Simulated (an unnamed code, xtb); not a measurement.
Isomers of C4H7FO3 in order of energy

8 gas-phase structures of C4H7FO3, from a drawn sample of its isomers (lower ones may exist). Each was relaxed with GFN2-xTB; where two conformers were screened, the lower at r2SCAN-D4/def2-SVP//GFN2-xTB is listed:

A. `CO[C@@H]1OC[C@@H](F)O1`, a singlet
B. `CO[C@H](F)OC(C)=O`, a singlet
C. `CO[C@](C)(F)C(=O)O`, a singlet
D. `OCC1(F)OCCO1`, a singlet
E. `CO[C@]1(F)COCO1`, a singlet
F. `FCO[C@@H]1COCO1`, a singlet
G. `COC(=O)O[C@H](C)F`, a singlet
H. `CC(=O)O[C@H](F)CO`, a singlet

Question: Estimate their order in r2SCAN-D4/def2-SVP//GFN2-xTB energy at these geometries, lowest first.

Answer: Calculated order at r2SCAN-D4/def2-SVP//GFN2-xTB: G (0.0), C (6.9), H (8.6), B (9.1), D (20.7), E (26.6), A (27.2), F (33.8) kcal/mol. Less than 1 kcal/mol parts H and B; E and A, so the order within those pairs means little.

Energies above the lowest of each column, in kcal/mol; the last columns are at r2SCAN-D4/def2-SVP geometries and were run for some of them only (a dash: not run or not comparable):

```
structure  GFN2-xTB  HF/STO-3G  r2SCAN-D4/def2-SVP//GFN2-xTB  r2SCAN-D4/def2-SVP  CCSD(T)/def2-SVP + ΔMP2/def2-TZVPP
        G       0.0       13.0                           0.0                 0.0                                 0.0
        C      17.2       29.4                           6.9                 6.9                                 5.9
        H      15.6       27.1                           8.6                 8.5                                 6.5
        B      13.0       19.0                           9.1                 9.0                                 8.2
        D      12.2        4.6                          20.7                   –                                   –
        E      10.9        0.0                          26.6                   –                                   –
        A      13.7        0.5                          27.2                   –                                   –
        F      17.2        4.9                          33.8                   –                                   –
```

CCSD(T)/def2-SVP + ΔMP2/def2-TZVPP puts G lowest of those it was run on; HF/STO-3G picks E. Some further structures that were screened fall inside this span and aren't listed. Flexible structures stand in one conformer each, not always the lowest. H keeps a small imaginary mode. Frequencies (GFN2-xTB) were run for B, C, G, H alone. ΔMP2 is the change of the MP2 energy from the smaller to the larger basis.

Over these structures GFN2-xTB departs from r2SCAN-D4/def2-SVP//GFN2-xTB by 9.4 kcal/mol on average once a common shift is removed. The r2SCAN-D4/def2-SVP//GFN2-xTB energy: about 1.9 s on a shared host (unnamed code, xtb 6.7.1).

Hardware for the timed runs behind this: 4 threads of Arm Neoverse V1. The machines were shared with other jobs. The unnamed code was a development build.
